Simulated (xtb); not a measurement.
The aim was a calculation of F3Ti (SMILES [F][Ti]([F])[F]), doublet, geometry from GFN2-xTB (such geometries of metal compounds can be far from the true shape), atoms displaced at random by about 0.06 Å a coordinate with xtb with GFN2-xTB.

Input for xtb:
```
$ xtb mol.xyz --gfn 2 --chrg 0 --uhf 1 --opt --cycles 2 --json

# file mol.xyz
4

Ti     0.04257403    -0.04819104    -0.06703980
F     -1.48553233    -0.76446038     0.12988896
F      0.09331364     1.60069933    -0.61479149
F      1.40687732    -0.72760090     0.62989684
```

Output, abridged:

```

     #   Z          covCN         q      C6AA      α(0)
     1  22 Ti       1.993     1.128   199.622    34.593
     2   9 F        0.664    -0.375    13.238     4.295
     3   9 F        0.664    -0.377    13.255     4.297
     4   9 F        0.664    -0.375    13.236     4.294

 Mol. C6AA /au·bohr⁶  :        577.583087
 Mol. C8AA /au·bohr⁸  :      37375.546949
 Mol. α(0) /au        :         47.479456

Wiberg/Mayer (AO) data.
largest (>0.10) Wiberg bond orders for each atom

 ---------------------------------------------------------------------------
     #   Z sym  total        # sym  WBO       # sym  WBO       # sym  WBO
 ---------------------------------------------------------------------------
     1  22 Ti   3.018 --     4 F    1.008     2 F    1.007     3 F    1.003
     2   9 F    1.084 --     1 Ti   1.007
     3   9 F    1.081 --     1 Ti   1.003
     4   9 F    1.085 --     1 Ti   1.008
 ---------------------------------------------------------------------------

Topologies differ in total number of bonds
Writing topology from bond orders to xtbtopo.mol

molecular dipole:
                 x           y           z       tot (Debye)
 q only:        0.021      -0.045       0.012
   full:        0.033      -0.066       0.020       0.193
molecular quadrupole (traceless):
                xx          xy          yy          xz          yz          zz
 q only:       -2.694      -0.520      -1.555      -1.291       3.103       4.249
  q+dip:       -2.858      -0.559      -1.667      -1.370       3.307       4.525
   full:       -3.352      -0.638      -1.928      -1.609       3.854       5.280

optimized geometry written to: xtbopt.xyz

           -------------------------------------------------
          | TOTAL ENERGY              -16.013923940351 Eh   |
          | GRADIENT NORM               0.013244498955 Eh/α |
          | HOMO-LUMO GAP               1.374216754281 eV   |
           -------------------------------------------------

normal termination of xtb
```

**Question.** Diagnose this run.

**Answer.** --cycles 2 stops the optimiser early. The run doesn't converge: `*** FAILED TO CONVERGE GEOMETRY OPTIMIZATION IN 2 ITERATIONS ***`. Mend: leave the default.
```diff
-$ xtb mol.xyz --gfn 2 --chrg 0 --uhf 1 --opt --cycles 2 --json
+$ xtb mol.xyz --gfn 2 --chrg 0 --uhf 1 --opt --json
```
The mended run converges to -16.01416 Eh.
